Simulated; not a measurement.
Two members of one family (Series BeMeX), computed with an electronic-structure code in the gas phase. Binding counts from free atoms in the multiplicity of their measured ground term, without zero-point energy. A dash marks a value that wasn't run or was left out as unsound. The structures are stationary points that may keep the symmetry of their start.

First: BeMeEt (singlet, charge 0, PBE-D4/def2-SVP geometry).

```csv
atom,x (Å),y (Å),z (Å)
Be1,-0.149,0.652,-0.439
C2,-0.395,2.315,-0.406
H3,0.487,2.864,-0.004
H4,-1.261,2.601,0.232
H5,-0.595,2.740,-1.416
C6,0.097,-1.020,-0.470
C7,0.361,-1.716,0.883
H8,0.941,-1.236,-1.169
H9,-0.786,-1.495,-0.965
H10,0.513,-2.813,0.778
H11,1.268,-1.316,1.385
H12,-0.481,-1.577,1.592
```

```csv
level,HOMO (eV),LUMO (eV),gap (eV),vertical IE (eV),vertical triplet (eV),binding per atom (eV)
PBE-D4/def2-TZVP,-6.24,-0.60,5.64,9.43,5.45,3.86
B3LYP-D4/6-31G,-7.11,0.51,7.62,–,–,3.79
PBE0-D4/def2-SVP,-7.57,0.30,7.87,–,–,3.85
PBE0-D4/def2-TZVP,-7.56,0.06,7.62,9.73,5.82,3.82
ωB97M-V/def2-TZVP,-9.85,0.81,10.66,–,–,3.81
```

Second: BeMe(NMe2) (singlet, charge 0, PBE-D4/def2-SVP geometry).

```xyz
14

Be    0.576   -0.095    0.764
C     1.577   -0.283    2.104
H     2.179    0.623    2.333
H     2.297   -1.120    1.970
H     0.999   -0.523    3.024
N    -0.331    0.065   -0.444
C     0.076   -0.256   -1.799
C    -1.695    0.553   -0.365
H    -0.568   -1.046   -2.257
H     1.122   -0.626   -1.826
H     0.023    0.633   -2.476
H    -1.976    0.787    0.684
H    -1.845    1.485   -0.964
H    -2.433   -0.196   -0.746
```

Problem. What does the change do? Estimate second minus first.

Solution. 
```tsv
level	Δ HOMO (eV)	Δ LUMO (eV)	Δ gap (eV)	Δ vertical IE (eV)	Δ vertical triplet (eV)	Δ binding per atom (eV)
PBE-D4/def2-TZVP	1.33	0.06	-1.26	-1.26	-0.64	0.05
B3LYP-D4/6-31G	1.45	0.27	-1.18	–	–	0.01
PBE0-D4/def2-SVP	1.44	0.29	-1.15	–	–	0.03
PBE0-D4/def2-TZVP	1.40	0.01	-1.39	-1.54	-0.87	0.03
ωB97M-V/def2-TZVP	1.39	0.05	-1.34	–	–	0.03
```

Wall times with 12 to 14 atoms in the input: B3LYP-D4/6-31G single point (2 runs), 0.45 to 2.1 s each; PBE0-D4/def2-SVP single point (2 runs), 0.65 to 3.1 s each; PBE-D4/def2-TZVP single point (6 runs), 1.1 to 23 s each; PBE0-D4/def2-TZVP single point (6 runs), 1.1 to 33 s each; PBE-D4/def2-SVP relaxation (2 runs), 4.1 to 12 s each; wB97M-V/def2-TZVP single point (2 runs), 3.8 to 20 s each. They ran on 2 to 4 threads of Arm Neoverse N1 or Arm Neoverse V2. This isn't a like-for-like benchmark. The hosts were shared with other jobs. The program was a development build.
